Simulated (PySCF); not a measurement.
PySCF input (TPSSh/def2-TZVPD):

```python
from pyscf import gto, scf, dft

mol = gto.M(
    atom='''
    Si   -0.53637960    0.67544624    0.09252691
    Br    0.75356592   -0.94894226   -0.12999213
    F    -0.03648617    2.12641680    0.15686923
    F    -2.05967970    0.51322004    0.20472496
    ''',
    basis='def2-tzvpd',
    charge=1,
    spin=0,
    verbose=4,
)

mf = dft.RKS(mol, xc='tpssh').density_fit(auxbasis='def2-universal-jkfit')
mf.grids.level = 3
mf.conv_tol = 1e-9
mf.max_cycle = 100
mf.max_memory = 1500
mf.kernel()
if not mf.converged:
    mf = mf.newton()
    mf.kernel(mf.make_rdm1())
mf.analyze()
```

Output:

```
PySCF version 2.14.0

[INPUT] verbose = 4
[INPUT] num. atoms = 4
[INPUT] num. electrons = 66
[INPUT] charge = 1
[INPUT] spin (= nelec alpha-beta = 2S) = 0
[INPUT] symmetry False subgroup None
[INPUT] Mole.unit = angstrom
[INPUT] Symbol           X                Y                Z      unit          X                Y                Z       unit  Magmom
[INPUT]  1 Si    -0.536379600000   0.675446240000   0.092526910000 AA   -1.013610542804   1.276408405467   0.174850519052 Bohr   0.0
[INPUT]  2 Br     0.753565920000  -0.948942260000  -0.129992130000 AA    1.424033205606  -1.793240979426  -0.245649524049 Bohr   0.0
[INPUT]  3 F     -0.036486170000   2.126416800000   0.156869230000 AA   -0.068948868634   4.018345378674   0.296439882071 Bohr   0.0
[INPUT]  4 F     -2.059679700000   0.513220040000   0.204724960000 AA   -3.892230537326   0.969845317238   0.386874105263 Bohr   0.0

nuclear repulsion = 332.241300616423
number of shells = 62
number of NR pGTOs = 291
number of NR cGTOs = 180
basis = def2-tzvpd
ecp = {}

******** <class 'pyscf.df.df_jk.DFRKS'> ********
method = DFRKS
initial guess = minao
damping factor = 0
level_shift factor = 0
DIIS = <class 'pyscf.scf.diis.CDIIS'>
diis_start_cycle = 1
diis_space = 8
diis_damp = 0
SCF conv_tol = 1e-09
SCF conv_tol_grad = None
SCF max_cycles = 100
direct_scf = False
XC library pyscf.dft.libxc version 7.1.2
    S. Lehtola, C. Steigemann, M. J. T. Oliveira, and M. A. L. Marques,  SoftwareX 7, 1–5 (2018)
XC functionals = tpssh
    V. N. Staroverov, G. E. Scuseria, J. Tao, and J. P. Perdew,  J. Chem. Phys. 119, 12129 (2003)
radial grids:
    Treutler-Ahlrichs [JCP 102, 346 (1995); DOI:10.1063/1.469408] (M4) radial grids

becke partition: Becke, JCP 88, 2547 (1988); DOI:10.1063/1.454033
pruning grids: <function nwchem_prune>
grids dens level: 3
symmetrized grids: False
atomic radii adjust function: <function treutler_atomic_radii_adjust>
small_rho_cutoff = 0
Set gradient conv threshold to 3.16228e-05
Initial guess from minao.
tot grids = 68128
******** <class 'pyscf.df.df.DF'> ********
auxbasis = def2-universal-jkfit
init E= -3062.96481662362
  HOMO = -0.339113096280536  LUMO = -0.121121933480316  gap/eV = 5.93184
cycle= 1 E= -3063.05318989189  delta_E= -0.0884  |g|= 0.867  |ddm|= 2.18
  HOMO = -0.574055845245361  LUMO = -0.37558683127609  gap/eV = 5.40062
cycle= 2 E= -3062.74967431089  delta_E= 0.304  |g|= 1.65  |ddm|= 1.56
  HOMO = -0.567581091748864  LUMO = -0.350352651540066  gap/eV = 5.91109
cycle= 3 E= -3063.17038719149  delta_E= -0.421  |g|= 0.165  |ddm|= 1.02
[...]
cycle= 9 E= -3063.1736715771  delta_E= -8.98e-10  |g|= 9.88e-06  |ddm|= 7.45e-05
  HOMO = -0.563554247911573  LUMO = -0.337046912491636  gap/eV = 6.16358
Extra cycle  E= -3063.17367157707  delta_E= 3.27e-11  |g|= 1.82e-05  |ddm|= 1.73e-05
converged SCF energy = -3063.17367157707
**** SCF Summaries ****
Total Energy =                       -3063.173671577066671
Nuclear Repulsion Energy =             332.241300616422507
One-electron Energy =                -4906.474495695609221
Two-electron Energy =                 1511.059523502120101
Two-electron Coulomb Energy =         1643.994146712553629
DFT Exchange-Correlation Energy =     -132.934623210433585
HOMO-LUMO gap [eV] =                     6.163578540473519
**** MO energy ****
MO #1   energy= -482.845801076668  occ= 2
MO #2   energy= -66.3839830723517  occ= 2
MO #3   energy= -62.5587779691882  occ= 2
MO #4   energy= -56.3450863195839  occ= 2
MO #5   energy= -56.3422752427805  occ= 2
MO #6   energy= -56.3415527393002  occ= 2
MO #7   energy= -24.889052511943   occ= 2
MO #8   energy= -24.8890468093506  occ= 2
MO #9   energy= -8.90483030011976  occ= 2
MO #10  energy= -6.72562838444573  occ= 2
MO #11  energy= -6.71662911952661  occ= 2
MO #12  energy= -6.71442964024869  occ= 2
MO #13  energy= -5.60421763327243  occ= 2
MO #14  energy= -3.95682635085755  occ= 2
MO #15  energy= -3.94988909057879  occ= 2
MO #16  energy= -3.94928903353905  occ= 2
MO #17  energy= -2.8494773887164   occ= 2
MO #18  energy= -2.84707613583425  occ= 2
MO #19  energy= -2.84544785000718  occ= 2
MO #20  energy= -2.8384574310352   occ= 2
MO #21  energy= -2.83835795828592  occ= 2
MO #22  energy= -1.46999472146209  occ= 2
MO #23  energy= -1.4523498947869   occ= 2
MO #24  energy= -1.04581555552205  occ= 2
MO #25  energy= -0.811643686310752 occ= 2
MO #26  energy= -0.752975003003379 occ= 2
MO #27  energy= -0.724387410540072 occ= 2
MO #28  energy= -0.718178701307014 occ= 2
MO #29  energy= -0.691070389038241 occ= 2
MO #30  energy= -0.680419425375939 occ= 2
MO #31  energy= -0.662781031567108 occ= 2
MO #32  energy= -0.574358947537491 occ= 2
MO #33  energy= -0.563554247911573 occ= 2
MO #34  energy= -0.337046912491636 occ= 0
MO #35  energy= -0.320750406777251 occ= 0
MO #36  energy= -0.2009094870509   occ= 0
MO #37  energy= -0.162802453909772 occ= 0
MO #38  energy= -0.13561093251936  occ= 0
MO #39  energy= -0.106349506717415 occ= 0
MO #40  energy= -0.10046164394653  occ= 0
MO #41  energy= -0.100376496460173 occ= 0
MO #42  energy= -0.0987943617007636 occ= 0
MO #43  energy= -0.0780660358729201 occ= 0
MO #44  energy= -0.0683120647336945 occ= 0
MO #45  energy= -0.0530164145312025 occ= 0
MO #46  energy= -0.0458543746380269 occ= 0
MO #47  energy= -0.0392083259900946 occ= 0
MO #48  energy= -0.0127283671765663 occ= 0
MO #49  energy= -0.00690084541928215 occ= 0
MO #50  energy= -0.00207499201564376 occ= 0
MO #51  energy= 0.0142976271682946 occ= 0
MO #52  energy= 0.0327677816533279 occ= 0
MO #53  energy= 0.0375125502767868 occ= 0
MO #54  energy= 0.0502700707432964 occ= 0
MO #55  energy= 0.0592649666100501 occ= 0
MO #56  energy= 0.0647246394411903 occ= 0
MO #57  energy= 0.0676259903490276 occ= 0
MO #58  energy= 0.0868687277387992 occ= 0
MO #59  energy= 0.099944855782443  occ= 0
MO #60  energy= 0.101253915485371  occ= 0
MO #61  energy= 0.122164542352973  occ= 0
MO #62  energy= 0.134089345424745  occ= 0
MO #63  energy= 0.136110376022459  occ= 0
MO #64  energy= 0.154942524758911  occ= 0
MO #65  energy= 0.176549137427597  occ= 0
MO #66  energy= 0.187052027257116  occ= 0
MO #67  energy= 0.217185361128485  occ= 0
MO #68  energy= 0.225878453389375  occ= 0
MO #69  energy= 0.266762456409738  occ= 0
MO #70  energy= 0.267707935148348  occ= 0
MO #71  energy= 0.276716109994651  occ= 0
MO #72  energy= 0.293271688862401  occ= 0
MO #73  energy= 0.2958227327854    occ= 0
MO #74  energy= 0.315867845515402  occ= 0
MO #75  energy= 0.350290148497066  occ= 0
MO #76  energy= 0.363225047472758  occ= 0
MO #77  energy= 0.393545852123471  occ= 0
MO #78  energy= 0.41941540321458   occ= 0
MO #79  energy= 0.420235378888405  occ= 0
MO #80  energy= 0.430243842572534  occ= 0
MO #81  energy= 0.436673124538466  occ= 0
MO #82  energy= 0.443050706607375  occ= 0
MO #83  energy= 0.455160495853459  occ= 0
MO #84  energy= 0.477040412297773  occ= 0
MO #85  energy= 0.490660519505952  occ= 0
MO #86  energy= 0.575565300077929  occ= 0
MO #87  energy= 0.595111855051953  occ= 0
MO #88  energy= 0.661039019409963  occ= 0
MO #89  energy= 0.661696741772647  occ= 0
MO #90  energy= 0.712328606491559  occ= 0
MO #91  energy= 0.789905606007393  occ= 0
MO #92  energy= 0.796779225755312  occ= 0
MO #93  energy= 0.808928918253556  occ= 0
MO #94  energy= 0.813911352630279  occ= 0
MO #95  energy= 0.817745290357846  occ= 0
MO #96  energy= 0.843160135473647  occ= 0
MO #97  energy= 0.873111906186216  occ= 0
MO #98  energy= 0.887380193039213  occ= 0
MO #99  energy= 0.912572873224537  occ= 0
MO #100 energy= 0.944325179415521  occ= 0
MO #101 energy= 0.974828412492858  occ= 0
MO #102 energy= 0.990995851350546  occ= 0
MO #103 energy= 1.01054460095435   occ= 0
MO #104 energy= 1.03701804240901   occ= 0
MO #105 energy= 1.04658651595985   occ= 0
MO #106 energy= 1.07806368964018   occ= 0
MO #107 energy= 1.16832877811317   occ= 0
[...]
```
